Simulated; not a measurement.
C3H4BrF can be A, `C=C(Br)CF`, or B, `FC/C=C/Br`.

Computed with an electronic-structure code on PBE0-D4/def2-TZVP structures; ΔE is electronic, products minus reactants. CCSD(T)/CBS adds triple-zeta CCSD(T) − MP2 to the extrapolated MP2 energy (def2 sets, frozen cores). Functionals use def2-TZVPP. B3LYP here is the variant with VWN-RPA as its local correlation; programs differ in this. For Br outer-core shells are correlated without core-valence functions, which leaves a few kJ/mol of doubt a bond. Scalar relativity is left out up to krypton. One conformer a species, not always the lowest.

(1) Which is lower in electronic energy at CCSD(T)/CBS, and by how much? (Best estimate.)

(2) Give E(B) − E(A) in kcal/mol with B3LYP, LDA (SPW92), CCSD(T)/def2-SVP, r2SCAN-D4, PBE-D4, PBE0-D4, B2PLYP. (An estimate is asked.)

(3) Does the order hold for the free energy at 298.15 K (harmonic terms from PBE0-D4)? (Best estimate.)

Largest T1 diagnostic: 0.010.

Answers

(1) The calculation gave: A, by 1.9 kcal/mol.

(2) Computed: B3LYP 0.7, LDA (SPW92) 2.3, CCSD(T)/def2-SVP 2.5, r2SCAN-D4 2.0, PBE-D4 1.4, PBE0-D4 1.6, B2PLYP 1.3. None reverses the order clearly.

(3) The calculation gave: Yes: G(B) − G(A) = +1.7 kcal/mol, for one conformer each.

Leaving LDA and LC-ωPBE aside and taking each functional with its dispersion term where it has one, the values, not all of them listed here, spread over 0.7 kcal/mol, from B2PLYP to r2SCAN0-D4. LDA lies +1.3 kcal/mol from PBE without D4. From BLYP to BHLYP (50 % exact exchange), in def2-TZVPP and without D4, E(B) − E(A) moves by +0.8 kcal/mol.

Wall times of runs on species here (9 atoms): PBE-D4/def2-TZVPP single point (2 runs), 2 to 2.4 s each; r2SCAN-D4/def2-TZVPP single point (2 runs), 3.6 to 5 s each; CCSD(T)/def2-SVP single point (2 runs), 7 to 8 s each; CCSD(T)/def2-TZVPP single point (2 runs), 2.2 to 3 min each. They ran on 4 threads of AMD EPYC 7B13 or Arm Neoverse V1. The hosts were shared, so the times are rough. The program was a development build.
